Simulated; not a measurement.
CH5AlO2. Charge 0, multiplicity 1. The bonds changed during the relaxation, so this is another structure than the one it started from.

```xyz
9

O     0.944    0.413    0.732
C     0.083    1.218   -0.231
Al   -0.530   -0.609   -0.088
O    -0.001   -1.747   -1.238
H     0.901    0.771    1.623
H     0.749    1.603   -0.999
H    -0.401    2.032    0.306
H    -1.568   -0.998    1.044
H    -0.177   -2.681   -1.149
```

(1) List the harmonic frequencies (cm⁻¹, unscaled) at PBE0-D4/def2-TZVP. (Best estimate.)

(2) Is this a minimum?

(3) Give the ideal-gas thermochemistry at 298.15 K and 1 bar (rigid rotor, harmonic oscillator; point group C1, symmetry number 1).

(4) And at 400, 500, 600, 800 and 1000 K?

(5) Rotational constants (cm⁻¹)?

Results:

(1) The program gave: 163, 192, 275, 321, 383, 521, 568, 615, 680, 701, 830, 883, 1020, 1167, 1243, 1449, 1920, 3108, 3187, 3868, 3970.

(2) Yes, all 21 modes are real.

(3) Zero-point energy 161.9 kJ/mol; H(298) − E = 180.6 kJ/mol; entropy 314.6 J/(mol·K), of which translation 162.9, rotation 104.4, vibration 47.3; G(298) − E = 86.8 kJ/mol.

(4) 
```
T (K)  H − E (kJ/mol)  S (J/mol/K)  G − E (kJ/mol)
  400           191.6        346.2            53.1
  500           203.9        373.7            17.0
  600           217.3        398.2           -21.6
  800           246.8        440.4          -105.6
 1000           278.6        475.8          -197.3
```

(5) 0.4301, 0.1279, 0.1259.

Wall-clock times of runs on this molecule (9 atoms): PBE0-D4/def2-TZVP relaxation, 41 s; PBE0-D4/def2-TZVP vibrational analysis, 1.8 min. They ran on 2 threads of Arm Neoverse V2. The hosts were shared, so the times are rough. The program was a development build.
